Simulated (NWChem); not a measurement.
# GaAsH₆O; SMILES of its parts [AsH3].[OH][GaH2]

```xyz
9

Ga    -0.3218     1.2772    -0.0937
H     -0.8737     1.4978     1.3634
H     -1.1505     1.3333    -1.4214
O      1.4617     1.4936    -0.3564
H      1.9456     1.6956     0.4501
As     0.1317    -1.4347    -0.0742
H      1.1743    -1.8979     0.9208
H      0.8792    -1.8745    -1.3124
H     -0.7592    -2.6588     0.0366
```
Atoms are numbered in this order, from 1.

STO-3G and 3-21G are far too small for this property and stand as cheap habits. The geometry was optimised at PBE0/def2-SVP.

Task: Give the principal values of the shielding tensors (ppm) of Ga1, O4, As6 from Hartree-Fock/STO-3G, GIAO (NWChem), with their diamagnetic and paramagnetic parts as GIAO splits them.

Result: 
```tsv
atom	σ11	σ22	σ33	isotropic	diamagnetic	paramagnetic
Ga1	1311.0	1586.5	1842.3	1579.9	2613.1	-1033.1
O4	298.7	501.9	536.7	445.7	375.4	70.3
As6	2553.9	2615.6	2619.0	2596.1	2852.8	-256.7
```
